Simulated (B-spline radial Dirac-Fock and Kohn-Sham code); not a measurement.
Model: one-electron (LDA, Dirac) transition rates at Dirac-Fock energies. Program: a radial finite-basis atomic code. Free neutral atoms.

**Question.** Order these holes by fluorescence yield, smallest first.
A. Sm M5 (3d5/2)
B. Pd K (1s)
C. Cf M4 (3d3/2)
D. Db M5 (3d5/2)
E. Pm M5 (3d5/2)

**Answer.** E (0.00392), A (0.00488), C (0.0612), D (0.0746), B (0.819).

Values without a named source are computed, but for edge energies of neutral atoms, which are taken from tables.
